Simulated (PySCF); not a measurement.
An unknown is described by computed data only.

Elements present: C, Ge, H and O. Monoisotopic mass: 188.0256 u.

| Quantity | Value |
| --- | --- |
| Triplet | lowest triplet excitation (Tamm–Dancoff): 4.96 eV [TDA B3LYP/def2-SVPD] |
| 1H NMR | chemical shifts (computed TMS as zero) by class: 5.36 (1 H), 5.22 (1 H), 4.44 (1 H), 3.57 (1 H), 2.53 (1 H), 1.72 (1 H), 1.20 (1 H), 1.12 (3 H), 1.07 (3 H), 1.07 (1 H) ppm [GIAO KT2/pcSseg-1] |
| Rotational structure | rotational constants A, B, C: 1.627, 0.679, 0.521 GHz [PBE0-D3(BJ)/def2-SVP] |
| UV, first state | lowest singlet excitation: 5.83 eV (213 nm, f = 0.002) [TDDFT B3LYP/def2-SVPD] |
| NMR, other nuclei | isotropic shieldings of nuclei other than C and H, by class: 297 (1 O), 1410 (1 Ge) ppm [GIAO KT2/pcSseg-1] |
| Valence photoelectron | vertical ionisation energy: 9.56 eV [ΔSCF B3LYP/def2-SVPD] |
| 13C NMR | chemical shifts (computed TMS as zero) by class: 94.4 (1 C), 76.8 (1 C), 68.7 (1 C), 42.1 (1 C), 27.9 (1 C), 20.9 (1 C), 14.1 (1 C) ppm [GIAO KT2/pcSseg-1] |

The electronic properties come from PySCF, for the isolated species, density fitting. Levels stand in brackets. Geometry: PBE0-D3(BJ)/def2-SVP, one conformer, isolated molecule. The calculation is non-relativistic and has no spin–orbit coupling, an omission that weighs most on germanium. Each NMR value is the plain mean over a class of atoms that symmetry, rotation or inversion makes alike.

Question: Which formula fits the mass and the elements?

Answer: C7H14GeO (calculated 188.0256). No other formula that holds each of these elements comes within 0.0003 u with a fitting electron parity and a possible valence count.

Question: Propose a structure and show how it fits.

Answer: Numbering: `[CH:1]#[C:2][GeH2:3][O:4][CH2:5][C@@H:6]([CH3:7])[CH2:8][CH3:9]`. 7 carbons fall into 7 classes; from least to most shielded: terminal alkyne carbon [C1] (94.4 ppm), alkyne carbon [C2] (76.8 ppm), sp3 carbon bound to oxygen [C5] (68.7 ppm), sp3 CH carbon [C6] (42.1 ppm), chain CH2 carbon [C8] (27.9 ppm), methyl carbon [C7] (20.9 ppm), methyl carbon [C9] (14.1 ppm). Hydrogen classes from least to most shielded: 1 H on a germanium bonded to C, O and 2 H, Ge3 (5.36 ppm), 1 H on a germanium bonded to C, O and 2 H, Ge3 (5.22 ppm), 1 H on an sp3 carbon bound to oxygen, C5 (4.44 ppm), 1 H on an sp3 carbon bound to oxygen, C5 (3.57 ppm), 1 H on a terminal alkyne carbon, C1 (2.53 ppm), 1 H on a chain CH2 carbon, C8 (1.72 ppm), 1 H on an sp3 CH carbon, C6 (1.20 ppm), 3 H on a methyl carbon, C7 (1.12 ppm, a mean of values up to 0.7 ppm apart in this geometry), 3 H on a methyl carbon, C9 (1.07 ppm, a mean of values up to 0.9 ppm apart in this geometry), 1 H on a chain CH2 carbon, C8 (1.07 ppm). The other shieldings belong to: 297 ppm, oxygen bonded to C and Ge [O4]; 1410 ppm, germanium bonded to C, O and 2 H [Ge3]. S1 is mainly HOMO→LUMO (weight 0.98); the largest Löwdin shares of the orbital it empties are 0.55 on the oxygen bonded to C and Ge, 0.14 on the sp3 carbon bound to oxygen, 0.09 on a methylene hydrogen and 0.05 on the germanium bonded to C, O and 2 H, of the orbital it fills 0.23 on the germanium bonded to C, O and 2 H, 0.23 on the terminal alkyne carbon, 0.23 on the alkyne carbon and 0.08 on the oxygen bonded to C and Ge. The optimised geometry has point group C1 and is an asymmetric top. Structure: `C#[C][GeH2][O]C[C@@H](C)CC`. Computed isomers that give other values at the same levels: `[GeH3][O][C@H]1CCCC12CC2` (13C chemical shifts (computed TMS as zero) by class: 91.0 (1 C), 38.9 (1 C), 34.6 (1 C), 29.6 (1 C), 25.5 (1 C), 17.7 (1 C), 10.6 (1 C) ppm); `C[C@H]1C[C@@]2(C[C@@H]2[O][GeH3])C1` (13C chemical shifts (computed TMS as zero) by class: 65.3 (1 C), 41.7 (1 C), 34.8 (1 C), 32.1 (1 C), 24.0 (1 C), 23.0 (1 C), 21.4 (1 C) ppm); `C[C@H]1C[C@]2(C[C@@H]2[O][GeH3])C1` (13C chemical shifts (computed TMS as zero) by class: 65.3 (1 C), 41.1 (1 C), 32.7 (1 C), 30.7 (1 C), 26.1 (1 C), 23.3 (1 C), 19.4 (1 C) ppm). The assignments are read from this structure; whether some other isomer fits the data as well wasn't checked. The mirror image fits equally. NMR values of atoms bound to Ge lack the spin–orbit term that these neighbours bring.

Shape of the structure used: `[CH:1]#[C:2][GeH2:3][O:4][CH2:5][C@@H:6]([CH3:7])[CH2:8][CH3:9]`: C2–Ge3–O4–C5 54°, Ge3–O4–C5–C6 -164°, O4–C5–C6–C7 -65°, C5–C6–C8–C9 57°.

Wall times with 23 atoms in the input: KT2/pcSseg-1 NMR shielding (4 runs), 66 s to 2.1 min each; PBE0-D3(BJ)/def2-SVP geometry optimisation, 4.5 min; TDDFT B3LYP/def2-SVPD, 12 min. They ran on one thread of various Arm Neoverse processors. Each time covers all that its run computed. The hosts were shared with other jobs, which can slow a run.
